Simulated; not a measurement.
Reaction (isomerisation): `B[SiH2]C=N` → `B1CN[SiH2]1`

Isolated molecules relaxed with PBE0-D4/def2-TZVP; ΔE leaves out vibrations. CCSD(T)/CBS adds triple-zeta CCSD(T) − MP2 to the extrapolated MP2 energy (def2 sets, frozen cores). Functionals use def2-TZVPP. Each species was taken in one conformer, which may not be the lowest.

`B[SiH2]C=N`:

Cartesian coordinates in Å:
```
B -0.290 1.792 0.698
Si -0.463 0.184 -0.491
C 0.891 -1.102 -0.159
N 0.708 -2.315 0.164
H 0.794 2.239 0.934
H -1.236 2.353 1.164
H -0.289 0.705 -1.883
H -1.764 -0.538 -0.408
H 1.938 -0.780 -0.235
H -0.290 -2.538 0.217
```

`B1CN[SiH2]1`:

Z-matrix (Å, degrees):
```
C
N 1 1.467
B 1 1.579 2 98.4
H 1 1.103 2 114.4 3 118.9
H 1 1.103 2 114.4 3 -118.8
Si 2 1.727 1 100.6 3 0.1
H 2 1.005 1 121.8 3 179.9
H 3 1.191 1 128.7 2 180.0
H 6 1.496 2 116.3 1 117.4
H 6 1.496 2 116.3 1 -117.6
```

CCSD(T)/CBS gives -77.8 kJ/mol.

Task: Another level gave -60.9 kJ/mol. Which?
A. PBE0/def2-TZVPP
B. HF/def2-TZVPP
C. PBE-QIDH/def2-TZVPP
D. revPBE-D4/def2-TZVPP

Result: B. HF/def2-TZVPP -60.9, revPBE-D4 -70.5, PBE-QIDH -96.4, PBE0 -89.5 kJ/mol.

Largest T1 diagnostic among the species: 0.014.

Leaving LDA and LC-ωPBE aside and taking each functional with its dispersion term where it has one, the values, not all of them listed here, spread over 43.0 kJ/mol, from PBE-QIDH to BLYP-D4. LDA lies −38.2 kJ/mol from PBE without D4. From r2SCAN to r2SCAN0 (25 % exact exchange), in def2-TZVPP and without D4, ΔE moves by −11.9 kJ/mol. In def2-TZVPP, CCSD(T) changes the Hartree–Fock value by −9.8 kJ/mol (the triples alone add +2.3 kJ/mol) and MP2 changes it by −25.3 kJ/mol.

CCSD(T)/CBS has its own doubt, a few kJ/mol and more with outer-core shells, so smaller differences from it don't rank the levels.

Wall-clock times of runs on species here (10 atoms): revPBE-D4/def2-TZVPP single point (2 runs), 2 to 2.2 s each; BLYP-D4/def2-TZVPP single point (2 runs), 2 to 2.5 s each; LC-wPBE/def2-TZVPP single point (2 runs), 2.6 to 3 s each; PBE0-D4/def2-TZVPP single point (2 runs), 2.6 to 3.1 s each; CCSD(T)/def2-TZVPP single point (2 runs), 63 to 78 s each; PBE0-D4/def2-TZVP vibrational analysis (2 runs), 2 to 2.4 min each. They ran on 2 threads of Arm Neoverse V2. The hosts were shared, so the times are rough. The program was a development build.
